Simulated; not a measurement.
System: C2H5F, charge 0, singlet. C2H5F (fluoroethane, SMILES CCF).
B3LYP-D3(BJ)/def2-TZVP minimum from the program:
```xyz
8

C      1.1749    -0.1488     0.2623
C     -0.3123    -0.4021     0.2278
F     -0.9475     0.5899    -0.5283
H      1.6692    -0.9237     0.8528
H      1.5927    -0.1644    -0.7450
H      1.3912     0.8196     0.7152
H     -0.7514    -0.3742     1.2278
H     -0.5492    -1.3616    -0.2375
```
Charge 0, spin multiplicity 1.

Total energies in hartree. Radicals and triplets start from unrestricted determinants; spin-orbit coupling is neglected. Cores are frozen in correlated methods. No relativity. Where a partner has so few electrons that a lower coupled-cluster level is exact, that level stands in.

| species | HF/cc-pVTZ | CCSD(T)/cc-pVTZ | HF/cc-pVQZ | CCSD(T)/cc-pVQZ | CCSD(T)/cc-pVDZ | CCSDT(Q)/cc-pVDZ |
|---|---|---|---|---|---|---|
| 1: C2H5F (fluoroethane, SMILES CCF) | -178.14915 | -178.80375 | -178.16297 | -178.86058 | -178.61137 | -178.61290 |
| 2: C (triplet) | -37.69157 | -37.78076 | -37.69331 | -37.78654 | -37.76038 | -37.76071 |
| 3: F (doublet) | -99.40552 | -99.62036 | -99.41377 | -99.65026 | -99.52757 | -99.52776 |
| 4: H (doublet) | -0.49981 | -0.49981 | -0.49995 | -0.49995 | -0.49928 | -0.49928 |

**Question.** Work out the enthalpy of formation at 298 K (by atomisation, with harmonic B3LYP-D3(BJ) thermal terms and the atoms' measured values of the G2/97 table; no spin-orbit terms) in kJ/mol: take Hartree-Fock from cc-pVQZ, extrapolate the CCSD(T) correlation energy as X^-3 (X = 3, 4), and add CCSDT(Q) - CCSD(T) in cc-pVDZ. The further terms named in the bracket sum to +1.04461 hartree. 1 hartree = 2625.5 kJ/mol.

**Answer.** 
Species 1: correlation (64·(-0.69761) - 27·(-0.65460))/37 = -0.72900; step -0.00153; E1 = -178.16297 + (-0.72900) + (-0.00153) = -178.89350
Species 2: correlation (64·(-0.09323) - 27·(-0.08919))/37 = -0.09618; step -0.00033; E2 = -37.69331 + (-0.09618) + (-0.00033) = -37.78982
Species 3: correlation (64·(-0.23649) - 27·(-0.21484))/37 = -0.25229; step -0.00019; E3 = -99.41377 + (-0.25229) + (-0.00019) = -99.66625
Species 4: correlation (64·(0.00000) - 27·(0.00000))/37 = 0.00000; step +0.00000; E4 = -0.49995 + (0.00000) + (+0.00000) = -0.49995
+1·E1 -2·E2 -1·E3 -5·E4 +1.04461 = -0.10325 hartree = -271.1 kJ/mol. Measured: -65.1 kcal/mol, -272.5 kJ/mol (Active Thermochemical Tables 1.112 (ions: stationary electron), as tabulated in the package chemicals); atomic spin-orbit terms, which the calculations lack, would raise the computed values. The composite differs from it by +1.5 kJ/mol; core, relativistic and spin-orbit terms are not in it.
